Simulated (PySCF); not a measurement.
In(Cl)2(OH)(OH2) (Cl2H3InO2), SMILES O.[OH][In]([Cl])[Cl] (of its parts, which are bonded in the computed structure), neutral, multiplicity 1. Atoms are numbered in the order given.

```xyz
8

In    -0.0358    -0.0190    -0.1483
Cl     1.5642     1.6183     0.3313
Cl     0.4306    -2.2795     0.2015
O     -1.5608     0.5037    -1.3740
H     -1.7863    -0.1218    -2.0706
O     -1.7528     0.7262     1.1736
H     -2.2392     0.8524     0.3228
H     -1.6211     1.6031     1.5582
```

Geometry optimised at PBE0-D3(BJ)/def2-SVP. The def2 effective core potentials stand for the cores of In; spin–orbit coupling is left out. The values are those of a single conformer.

All values below come from PBE/def2-TZVP in PySCF.

```
Quantity                                                                                                          Value
---------------------------------------------------------------------------------------------  ------------------------
total energy                                                                                        -1262.49631 hartree
highest occupied level                                                                                         -7.32 eV
lowest empty level                                                                                             -2.97 eV
orbital gap                                                                                                     4.35 eV
dipole moment                                                                                                    3.07 D
quadrupole, principal values (traceless, Buckingham form, about the centre of nuclear charge)  -11.63, -0.35, 11.98 D·Å
mean static polarisability                                                                        72.1 bohr³ (10.69 Å³)
polarisability, principal values                                                                 56.7, 74.1, 85.6 bohr³
```
